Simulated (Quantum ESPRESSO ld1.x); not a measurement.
The mean radii <r> (bohr) of the occupied orbitals of an atom or ion are listed with their occupations. Method: Dirac Kohn-Sham, PBEsol, spin-unpolarised, spherical densities, point nucleus; computed with ld1.x of Quantum ESPRESSO 7.5.

orbital  occ.      <r>
1s1/2       2  0.01197
2s1/2       2  0.04937
2p1/2       2  0.03949
2p3/2       4  0.05090
3s1/2       2   0.1292
3p1/2       2   0.1208
3p3/2       4   0.1412
3d3/2       4   0.1211
3d5/2       6   0.1270
4s1/2       2   0.2783
4p1/2       2   0.2754
4p3/2       4   0.3139
4d3/2       4   0.3072
4d5/2       6   0.3182
4f5/2       6   0.2998
4f7/2       8   0.3050
5s1/2       2   0.5556
5p1/2       2   0.5694
5p3/2       4   0.6386
5d3/2       4   0.6757
5d5/2       6   0.6951
6s1/2       1    1.009

Name the element and its charge. Open shells, if any, are shared by 2j + 1.

Answer. Z = 100, fermium, charge +21: Fm21+ in [Xe] 4f14 5d10 6s1. The 1s radius gives Z: for a bare nucleus <r> = (2 gamma + 1)/(2Z) with gamma = sqrt(1 - (Z/c)^2), 0.01184 bohr for Z = 100, and screening makes it slightly larger (0.01197 here). The occupations add up to 79, and the charge is Z minus that.

Run time: the run behind this took 0.98 s of wall time on one thread (processor not recorded).
